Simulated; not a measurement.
Spin states of BH2 (charge -1) ([BH2-]). Each multiplicity (1, 3) was relaxed separately from this start (or a copy with other small noise):

```xyz
3

B     -0.0141     0.4555     0.0017
H     -0.9632    -0.2537    -0.0021
H      0.9773    -0.2018     0.0004
```

Charge -1. Energies are electronic, without zero-point terms. Only these multiplicities were tried. The multiplicity alone is fixed; the spatial state is the one that the search reached.

Results with B3LYP (VWN5)/def2-TZVPD (unrestricted):

```csv
state,ΔE (kcal/mol),<S²>,point group,bonding,Hessian
broken-symmetry M_S = 0 state,0.0,0.47,C2v,same bonds,minimum
triplet,1.6,2.00,C2v,same bonds,minimum
```

- broken-symmetry M_S = 0 state: Bond lengths (Å): B1–H2 1.232, B1–H3 1.232; angles (°): H2–B1–H3 107.9.
- triplet: Bonds (Å): B1–H2 1.204, B1–H3 1.204; angles (°): H2–B1–H3 129.4.

broken-symmetry M_S = 0 state: With <S²> = 0.47, this M_S = 0 solution mixes singlet and triplet and is not a pure singlet.
